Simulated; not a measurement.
trans-[FeF2(en)2]+ (C4H16F2FeN4⁺), relaxed as a sextet with UKS PBE-D4/def2-SVP, starting from the GFN1-xTB geometry. Force threshold 0.03 eV/Å.

Start:

```xyz
27

C     0.497   -2.234   -2.236
C     1.774   -1.487   -1.883
C    -0.383    2.536    1.525
C    -1.247    1.670    2.429
F     0.034   -1.383    1.440
F    -1.720    0.111   -1.005
Fe   -0.293   -0.222    0.076
N    -0.376   -2.241   -1.070
N     1.411   -0.139   -1.418
N     0.634    1.680    0.893
N    -1.814    0.589    1.634
H    -0.083   -2.926   -0.383
H    -1.341   -2.407   -1.331
H     0.729   -3.264   -2.534
H    -0.024   -1.733   -3.057
H     2.309   -1.998   -1.078
H     2.432   -1.406   -2.757
H     1.031    0.381   -2.204
H     2.256    0.334   -1.120
H     1.276    1.358    1.613
H     1.166    2.244    0.241
H     0.113    3.327    2.101
H    -0.988    2.993    0.736
H    -0.643    1.232    3.229
H    -2.051    2.268    2.873
H    -2.597    0.904    1.072
H    -2.101   -0.188    2.217
```

```csv
step,energy (eV),largest force component (eV/Å),SCF passes
1,-50148.3392,0.743,25
2,-50148.5389,0.232,27
3,-50148.6148,0.161,29
4,-50148.6610,0.201,28
5,-50148.6932,0.285,28
6,-50148.7074,0.212,27
7,-50148.7132,0.089,25
8,-50148.7157,0.066,25
9,-50148.7173,0.029,24
```

Force components are those of the run's own axes.

End:

```xyz
27

C     0.294   -2.191   -2.087
C     1.679   -1.588   -1.879
C    -0.498    2.478    1.575
C    -1.299    1.434    2.345
F     0.791   -0.951    1.383
F    -1.135    0.691   -1.293
Fe   -0.118   -0.089    0.031
N    -0.479   -2.097   -0.830
N     1.547   -0.179   -1.446
N     0.636    1.824    0.885
N    -1.780    0.393    1.412
H    -0.113   -2.740   -0.112
H    -1.469   -2.328   -0.990
H     0.389   -3.237   -2.450
H    -0.259   -1.618   -2.860
H     2.215   -2.133   -1.075
H     2.280   -1.690   -2.808
H     1.187    0.411   -2.212
H     2.459    0.199   -1.156
H     1.340    1.495    1.563
H     1.098    2.481    0.243
H    -0.166    3.284    2.264
H    -1.135    2.947    0.796
H    -0.651    0.933    3.094
H    -2.129    1.926    2.897
H    -2.518    0.756    0.789
H    -2.164   -0.412    1.925
```

By distances, no bond broke or formed. The bond that changes most is Fe7–N11, from 2.32 to 2.21 Å (atoms count from 1).

No frequencies were taken in this run, so the end may be a saddle point.

It took 38 s on 2 threads of AMD EPYC 7R13 on a shared host and a share (18 GiB) of an NVIDIA H100 80GB HBM3, peak host memory 0.92 GiB.
